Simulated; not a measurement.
Ideal-gas functions of `F[SiH](Cl)O[SiH3]` at 800 K and 1 bar, from a frequency run at PBE0-D4/def2-TZVP.

Molar mass 130.65 g/mol, point group C1 (symmetry number 1), electronic degeneracy 1, moments of inertia 142.893, 329.254, 425.04 u Å². Harmonic wavenumbers (cm⁻¹, unscaled): 21, 38, 69, 235, 278, 367, 539, 629, 726, 731, 830, 845, 926, 954, 956, 978, 1157, 2242, 2247, 2255, 2319.

Use S(trans) = R[1.5 ln M + 2.5 ln T − 1.1517]; rotational temperatures θ = 24.2544 K / I; S(rot) = R[ln(√π/σ · √(T³/θAθBθC)) + 1.5]; for each mode x = 1.438777 ν̃/T, S = R[x/(eˣ − 1) − ln(1 − e⁻ˣ)] and H = RT x/(eˣ − 1); 1 cm⁻¹ = 0.0119627 kJ/mol; R = 8.31446 J/(mol·K).

Q: By hand: the entropy, in J/(mol·K).

A: Translation 190.1. Rotation: θ = 0.1697, 0.0737, 0.0571 K, giving 130.7. Vibration, mode by mode: 35.56, 30.63, 25.67, 15.54, 14.16, 11.92, 8.89, 7.72, 6.66, 6.61, 5.71, 5.59, 4.97, 4.78, 4.76, 4.61, 3.58, 0.75, 0.75, 0.74, 0.67, in all 200.3. Electronic 0.0. Sum 521.1 J/(mol·K).

Q: By hand: H − E and G − E in kJ/mol, counted from the electronic energy.

A: Zero-point energy ½ × 19342 × 0.0119627 = 115.7; thermal vibration 67.9; translation, rotation and pV give 4 RT = 26.6. H − E = 210.2 kJ/mol, and G − E = 210.2 − 800 × 521.1/1000 = -206.7 kJ/mol.

Vibration gives 38 % of the entropy, 91.9 J/(mol·K) of it from the modes under 150 cm⁻¹: soft modes count most, and the harmonic formula is weakest for them. The sum counts one conformer and one mirror image; others add a mixing term.

Wall times of runs on this molecule (9 atoms): PBE0-D4/def2-TZVP relaxation, 85 s; PBE0-D4/def2-TZVP vibrational analysis, 1.8 min. They ran on 4 threads of Arm Neoverse V2. The hosts were shared, so the times are rough. The program was a development build.
